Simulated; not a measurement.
Species: BiCl (charge 0, triplet). 
Geometry from a B3LYP-D3(BJ)/def2-TZVP optimisation:
```
Bi
Cl 1 2.4614
```
Charge 0, spin multiplicity 3.

Problem. Give the harmonic wavenumbers at B3LYP-D3(BJ)/def2-TZVP (finite differences of forces, unscaled).

Solution. 323 cm⁻¹. Zero-point energy 0.5 kcal/mol.

Problem. From these and the geometry, give the ideal-gas thermochemistry at 298.15 K and 1 atm (rigid rotor, harmonic oscillator).

Solution. Point group C∞v, rotational symmetry number 1. Rotational constants 2.752, 2.752 GHz. S(trans) 42.38, S(rot) 17.33, S(vib) 1.29, S(elec, spin only) 2.18, S 63.2 cal/(mol K). H(298) - H(0) 2.32 kcal/mol; G - E(el) -16.1 kcal/mol.
